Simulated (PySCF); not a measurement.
PySCF job for C2H7NOSi2, SMILES CC1=N[SiH2]O[SiH2]1, CAM-B3LYP/def2-TZVP. Geometry: B3LYP-D3(BJ)/def2-SVP. The structure was generated by enumeration, and PubChem lists no compound with its InChIKey, so it may never have been made.

```python
import numpy as np
from pyscf import gto, scf, dft, lo
from pyscf.data import radii
from pyscf.prop.polarizability import rks as pol

mol = gto.M(
    atom='''
    C     0.67256249    2.51647060    0.00000000
    C     0.38868665    1.04137800    0.00000001
    N     1.32965015    0.16805622   -0.00000000
    Si    0.77092515   -1.51348896   -0.00000000
    O    -0.90739284   -1.33136904    0.00000000
    Si   -1.39254623    0.27468600   -0.00000000
    H     0.21621846    2.99372134    0.88470368
    H     0.21621846    2.99372134   -0.88470368
    H     1.75654257    2.70157353   -0.00000000
    H     1.23377060   -2.22218890    1.21970767
    H     1.23377060   -2.22218889   -1.21970766
    H    -2.18486433    0.61303515    1.21501683
    H    -2.18486433    0.61303515   -1.21501684
    ''',
    basis='def2-TZVP',
    charge=0,
    spin=0,
    symmetry=True,
    max_memory=1600,
    verbose=4,
)
mf = dft.RKS(mol, xc='cam-b3lyp').density_fit(auxbasis='def2-universal-jkfit')
mf.grids.level = 3
mf.conv_tol = 1e-10
mf.max_cycle = 100
mf.kernel()
mf.analyze()

# [left out here: the lines that compute and print the populations, bond orders and multipoles]
```

Log of the run:

```
PySCF version 2.14.0

[INPUT] verbose = 4
[INPUT] num. atoms = 13
[INPUT] num. electrons = 62
[INPUT] charge = 0
[INPUT] spin (= nelec alpha-beta = 2S) = 0
[INPUT] symmetry True subgroup None
[INPUT] Mole.unit = angstrom
[INPUT] Symbol           X                Y                Z      unit          X                Y                Z       unit  Magmom
[INPUT]  1 C      0.672562490000   2.516470600000   0.000000000000 AA    1.270958907756   4.755440234520   0.000000000000 Bohr   0.0
[INPUT]  2 C      0.388686650000   1.041378000000   0.000000010000 AA    0.734511316775   1.967919212147   0.000000018897 Bohr   0.0
[INPUT]  3 N      1.329650150000   0.168056220000   0.000000000000 AA    2.512674624987   0.317580229330   0.000000000000 Bohr   0.0
[INPUT]  4 Si     0.770925150000  -1.513488960000   0.000000000000 AA    1.456837396039  -2.860079626953   0.000000000000 Bohr   0.0
[INPUT]  5 O     -0.907392840000  -1.331369040000   0.000000000000 AA   -1.714723954991  -2.515922856325   0.000000000000 Bohr   0.0
[INPUT]  6 Si    -1.392546230000   0.274686000000   0.000000000000 AA   -2.631530990496   0.519081310252   0.000000000000 Bohr   0.0
[INPUT]  7 H      0.216218460000   2.993721340000   0.884703680000 AA    0.408593672475   5.657313425866   1.671847656595 Bohr   0.0
[INPUT]  8 H      0.216218460000   2.993721340000  -0.884703680000 AA    0.408593672475   5.657313425866  -1.671847656595 Bohr   0.0
[INPUT]  9 H      1.756542570000   2.701573530000   0.000000000000 AA    3.319384383440   5.105234077074   0.000000000000 Bohr   0.0
[INPUT] 10 H      1.233770600000  -2.222188900000   1.219707670000 AA    2.331488534540  -4.199328418048   2.304913448331 Bohr   0.0
[INPUT] 11 H      1.233770600000  -2.222188890000  -1.219707660000 AA    2.331488534540  -4.199328399151  -2.304913429434 Bohr   0.0
[INPUT] 12 H     -2.184864330000   0.613035150000   1.215016830000 AA   -4.128795203031   1.158468538232   2.296049045437 Bohr   0.0
[INPUT] 13 H     -2.184864330000   0.613035150000  -1.215016840000 AA   -4.128795203031   1.158468538232  -2.296049064334 Bohr   0.0

nuclear repulsion = 366.957574162305
point group symmetry = Cs
symmetry origin: [2.43835627e-09 3.04794533e-09 1.82876721e-09]
symmetry axis x: [1.00000000e+00 1.78688072e-09 8.66996564e-10]
symmetry axis y: [ 1.78688072e-09 -1.00000000e+00 -1.82225629e-10]
symmetry axis z: [-8.66996564e-10 -1.82225536e-10  1.00000000e+00]
num. orbitals of irrep A' = 157
num. orbitals of irrep A" = 83
number of shells = 98
number of NR pGTOs = 366
number of NR cGTOs = 240
basis = def2-TZVP
ecp = {}


[settings echo left out]
init E= -789.996783549824
HOMO (A') = -0.267216624774441  LUMO (A") = -0.0779346541833528  gap/eV = 5.15062
cycle= 1 E= -789.349052506285  delta_E= 0.648  |g|= 0.887  |ddm|=  2.8
HOMO (A') = -0.224334375816518  LUMO (A") = 0.0156867350268035  gap/eV = 6.53131
cycle= 2 E= -789.18213641199  delta_E= 0.167  |g|= 1.32  |ddm|= 1.22
HOMO (A') = -0.299219316512833  LUMO (A") = 0.00729324724715941  gap/eV = 8.34063
cycle= 3 E= -789.498542386969  delta_E= -0.316  |g|= 0.0797  |ddm|= 0.784
HOMO (A') = -0.306121500520739  LUMO (A") = 0.0014413027354605  gap/eV = 8.36921
cycle= 4 E= -789.49970315057  delta_E= -0.00116  |g|= 0.0462  |ddm|= 0.0972
HOMO (A') = -0.303811612437492  LUMO (A") = 0.00646661575586194  gap/eV = 8.44310
cycle= 5 E= -789.500204697721  delta_E= -0.000502  |g|= 0.00873  |ddm|= 0.0358
HOMO (A') = -0.303846485902326  LUMO (A") = 0.0060382698883279  gap/eV = 8.43239
cycle= 6 E= -789.500219157406  delta_E= -1.45e-05  |g|= 0.00543  |ddm|= 0.00888
HOMO (A') = -0.304376778496753  LUMO (A") = 0.00587504006378392  gap/eV = 8.44238
cycle= 7 E= -789.500225134092  delta_E= -5.98e-06  |g|= 0.00112  |ddm|= 0.00521
HOMO (A') = -0.304165982440509  LUMO (A") = 0.00610103618420865  gap/eV = 8.44280
cycle= 8 E= -789.500225591727  delta_E= -4.58e-07  |g|= 0.000458  |ddm|= 0.00178
HOMO (A') = -0.304257133790031  LUMO (A") = 0.0060395880777282  gap/eV = 8.44360
cycle= 9 E= -789.500225662907  delta_E= -7.12e-08  |g|= 0.000152  |ddm|= 0.000872
HOMO (A') = -0.304256763969271  LUMO (A") = 0.00605324165185728  gap/eV = 8.44397
cycle= 10 E= -789.500225669882  delta_E= -6.97e-09  |g|= 3.63e-05  |ddm|= 0.000186
HOMO (A') = -0.304255767427513  LUMO (A") = 0.00605535802686941  gap/eV = 8.44400
cycle= 11 E= -789.500225670383  delta_E= -5.01e-10  |g|= 6.58e-06  |ddm|= 5.81e-05
HOMO (A') = -0.304256193868568  LUMO (A") = 0.00605518388577497  gap/eV = 8.44400
cycle= 12 E= -789.500225670399  delta_E= -1.64e-11  |g|= 3.67e-06  |ddm|= 1.25e-05
HOMO (A') = -0.304255896945115  LUMO (A") = 0.00605521685093269  gap/eV = 8.44400
Extra cycle  E= -789.500225670398  delta_E= 1.36e-12  |g|= 4.92e-06  |ddm|= 5.15e-06
converged SCF energy = -789.500225670398
**** SCF Summaries ****
Total Energy =                        -789.500225670397867
Nuclear Repulsion Energy =             366.957574162304809
One-electron Energy =                -1818.045442230569961
[...]
pop of  2 N 3dx2-y2       0.00215
pop of  2 N 4dxy          0.00029
pop of  2 N 4dyz          0.00024
pop of  2 N 4dz^2         0.00040
pop of  2 N 4dxz          0.00014
pop of  2 N 4dx2-y2       0.00039
pop of  2 N 4f-3          0.00042
pop of  2 N 4f-2          0.00002
pop of  2 N 4f-1          0.00023
pop of  2 N 4f+0          0.00011
pop of  2 N 4f+1          0.00017
pop of  2 N 4f+2          0.00002
pop of  2 N 4f+3          0.00035
pop of  3 Si 1s           1.99999
pop of  3 Si 2s           1.99964
pop of  3 Si 3s           0.97275
pop of  3 Si 4s           0.00599
pop of  3 Si 5s           0.00033
pop of  3 Si 2px          1.99983
pop of  3 Si 2py          1.99984
pop of  3 Si 2pz          1.99985
pop of  3 Si 3px          0.45944
pop of  3 Si 3py          0.63255
pop of  3 Si 3pz          0.84871
pop of  3 Si 4px          0.01223
pop of  3 Si 4py          0.01207
pop of  3 Si 4pz          0.01117
pop of  3 Si 5px          0.00181
pop of  3 Si 5py          0.00110
pop of  3 Si 5pz          0.00091
pop of  3 Si 6px          0.00017
pop of  3 Si 6py          0.00013
pop of  3 Si 6pz          0.00008
pop of  3 Si 3dxy         0.01152
pop of  3 Si 3dyz         0.01282
pop of  3 Si 3dz^2        0.00874
pop of  3 Si 3dxz         0.01466
pop of  3 Si 3dx2-y2      0.00965
pop of  3 Si 4dxy         0.00253
pop of  3 Si 4dyz         0.00250
pop of  3 Si 4dz^2        0.00144
pop of  3 Si 4dxz         0.00167
pop of  3 Si 4dx2-y2      0.00293
pop of  3 Si 4f-3         0.00064
pop of  3 Si 4f-2         0.00097
pop of  3 Si 4f-1         0.00096
pop of  3 Si 4f+0         0.00037
pop of  3 Si 4f+1         0.00058
pop of  3 Si 4f+2         0.00052
pop of  3 Si 4f+3         0.00066
pop of  4 O 1s            1.99995
pop of  4 O 2s            1.65003
pop of  4 O 3s            0.00139
pop of  4 O 4s            0.00107
pop of  4 O 5s            0.00012
pop of  4 O 2px           1.64271
pop of  4 O 2py           1.67898
pop of  4 O 2pz           1.82844
pop of  4 O 3px           0.00241
pop of  4 O 3py           0.00349
pop of  4 O 3pz           0.00626
pop of  4 O 4px           0.00182
pop of  4 O 4py           0.00143
pop of  4 O 4pz           0.00046
pop of  4 O 3dxy          0.00236
pop of  4 O 3dyz          0.00187
pop of  4 O 3dz^2         0.00234
pop of  4 O 3dxz          0.00116
pop of  4 O 3dx2-y2       0.00436
pop of  4 O 4dxy          0.00033
pop of  4 O 4dyz          0.00031
pop of  4 O 4dz^2         0.00039
pop of  4 O 4dxz          0.00020
pop of  4 O 4dx2-y2       0.00056
pop of  4 O 4f-3          0.00012
pop of  4 O 4f-2          0.00005
pop of  4 O 4f-1          0.00016
pop of  4 O 4f+0          0.00017
pop of  4 O 4f+1          0.00017
pop of  4 O 4f+2          0.00001
pop of  4 O 4f+3          0.00022
pop of  5 Si 1s           1.99999
pop of  5 Si 2s           1.99963
pop of  5 Si 3s           1.01632
pop of  5 Si 4s           0.00435
pop of  5 Si 5s           0.00031
pop of  5 Si 2px          1.99984
pop of  5 Si 2py          1.99983
pop of  5 Si 2pz          1.99985
pop of  5 Si 3px          0.75955
pop of  5 Si 3py          0.46790
pop of  5 Si 3pz          0.84771
pop of  5 Si 4px          0.00833
pop of  5 Si 4py          0.00952
pop of  5 Si 4pz          0.00969
pop of  5 Si 5px          0.00111
pop of  5 Si 5py          0.00191
pop of  5 Si 5pz          0.00077
pop of  5 Si 6px          0.00010
pop of  5 Si 6py          0.00016
pop of  5 Si 6pz          0.00007
pop of  5 Si 3dxy         0.01168
pop of  5 Si 3dyz         0.01350
pop of  5 Si 3dz^2        0.00788
pop of  5 Si 3dxz         0.00944
pop of  5 Si 3dx2-y2      0.00586
pop of  5 Si 4dxy         0.00206
pop of  5 Si 4dyz         0.00101
pop of  5 Si 4dz^2        0.00132
pop of  5 Si 4dxz         0.00316
pop of  5 Si 4dx2-y2      0.00269
pop of  5 Si 4f-3         0.00068
pop of  5 Si 4f-2         0.00104
pop of  5 Si 4f-1         0.00032
pop of  5 Si 4f+0         0.00033
pop of  5 Si 4f+1         0.00107
pop of  5 Si 4f+2         0.00031
pop of  5 Si 4f+3         0.00043
pop of  6 H 1s            0.86936
pop of  6 H 2s            0.00359
pop of  6 H 3s            0.00225
pop of  6 H 2px           0.00011
pop of  6 H 2py           0.00024
pop of  6 H 2pz           0.00050
pop of  7 H 1s            0.86936
pop of  7 H 2s            0.00359
pop of  7 H 3s            0.00225
pop of  7 H 2px           0.00011
pop of  7 H 2py           0.00024
pop of  7 H 2pz           0.00050
pop of  8 H 1s            0.86349
pop of  8 H 2s            0.00568
pop of  8 H 3s            0.00258
pop of  8 H 2px           0.00071
pop of  8 H 2py           0.00006
pop of  8 H 2pz           0.00001
pop of  9 H 1s            1.10864
pop of  9 H 2s            0.00346
pop of  9 H 3s            0.00112
pop of  9 H 2px           0.00058
pop of  9 H 2py           0.00118
pop of  9 H 2pz           0.00368
pop of  10 H 1s           1.10864
pop of  10 H 2s           0.00346
pop of  10 H 3s           0.00112
pop of  10 H 2px          0.00058
pop of  10 H 2py          0.00118
pop of  10 H 2pz          0.00368
pop of  11 H 1s           1.10155
pop of  11 H 2s           0.00311
pop of  11 H 3s           0.00103
pop of  11 H 2px          0.00136
pop of  11 H 2py          0.00027
pop of  11 H 2pz          0.00327
pop of  12 H 1s           1.10155
pop of  12 H 2s           0.00311
pop of  12 H 3s           0.00103
pop of  12 H 2px          0.00136
pop of  12 H 2py          0.00027
pop of  12 H 2pz          0.00327
 [note: PySCF takes these on meta-Lowdin orbitals]
 ** Mulliken atomic charges  **
charge of    0C =     -0.34567
charge of    1C =     -0.01967
charge of    2N =     -0.49671
charge of    3Si =      0.96827
charge of    4O =     -0.83334
charge of    5Si =      0.81023
charge of    6H =      0.12395
charge of    7H =      0.12395
charge of    8H =      0.12747
charge of    9H =     -0.11865
charge of   10H =     -0.11865
charge of   11H =     -0.11059
charge of   12H =     -0.11059
Dipole moment(X, Y, Z, Debye): -0.80509,  1.47582,  0.00000
Mulliken charges [-0.3572 -0.0293 -0.2774  0.5199 -0.464   0.4028  0.1297  0.1297  0.1312
 -0.0498 -0.0498 -0.043  -0.043 ] spin [0. 0. 0. 0. 0. 0. 0. 0. 0. 0. 0. 0. 0.]
lowdin charges [-0.2923 -0.3501  0.002   0.1871 -0.0384  0.2539  0.1344  0.1344  0.1308
 -0.043  -0.043  -0.038  -0.038 ] spin [0. 0. 0. 0. 0. 0. 0. 0. 0. 0. 0. 0. 0.]
meta_lowdin charges [-0.3457 -0.0197 -0.4967  0.9683 -0.8333  0.8102  0.124   0.124   0.1275
 -0.1187 -0.1187 -0.1106 -0.1106] spin [0. 0. 0. 0. 0. 0. 0. 0. 0. 0. 0. 0. 0.]
IAO charges [-0.4313 -0.0505 -0.5665  1.1276 -0.8958  0.9536  0.1515  0.1515  0.1581
 -0.154  -0.154  -0.1451 -0.1451] spin [0. 0. 0. 0. 0. 0. 0. 0. 0. 0. 0. 0. 0.]
bond order C1-C2: Mayer 0.896, Wiberg (Lowdin) 1.310
bond order C1-N3: Mayer -0.031, Wiberg (Lowdin) 0.193
bond order C2-N3: Mayer 1.908, Wiberg (Lowdin) 2.218
bond order C2-Si4: Mayer 0.075, Wiberg (Lowdin) 0.331
bond order N3-Si4: Mayer 1.054, Wiberg (Lowdin) 1.248
bond order Si4-O5: Mayer 1.066, Wiberg (Lowdin) 1.470
bond order C1-Si6: Mayer -0.011, Wiberg (Lowdin) 0.116
bond order C2-Si6: Mayer 0.949, Wiberg (Lowdin) 0.965
bond order N3-Si6: Mayer 0.049, Wiberg (Lowdin) 0.231
bond order Si4-Si6: Mayer 0.060, Wiberg (Lowdin) 0.257
bond order O5-Si6: Mayer 1.124, Wiberg (Lowdin) 1.515
bond order C1-H7: Mayer 0.958, Wiberg (Lowdin) 0.886
bond order C1-H8: Mayer 0.958, Wiberg (Lowdin) 0.886
bond order C1-H9: Mayer 0.974, Wiberg (Lowdin) 0.894
bond order Si4-H10: Mayer 0.950, Wiberg (Lowdin) 0.940
bond order Si4-H11: Mayer 0.950, Wiberg (Lowdin) 0.940
bond order Si6-H12: Mayer 0.942, Wiberg (Lowdin) 0.936
bond order Si6-H13: Mayer 0.942, Wiberg (Lowdin) 0.936
dipole / D [-0.8051  1.4758  0.    ] traceless quadrupole (Buckingham) / D A [[-5.1108 -3.9654  0.    ]
 [-3.9654  5.0585 -0.    ]
 [ 0.     -0.      0.0523]]
ESP charges [-0.5276  0.4814 -0.6237  0.6043 -0.4374  0.3882  0.1323  0.1323  0.1645
 -0.0759 -0.0759 -0.0812 -0.0812]
Isotropic polarizability 79.4185787133
Polarizability anisotropy 23.0950230238
 [note: both in bohr^3; PySCF forms this anisotropy from the diagonal elements only. In this frame the xy element is -8.26, so the full, rotation-invariant anisotropy is larger]
```

Self-consistency was reached.
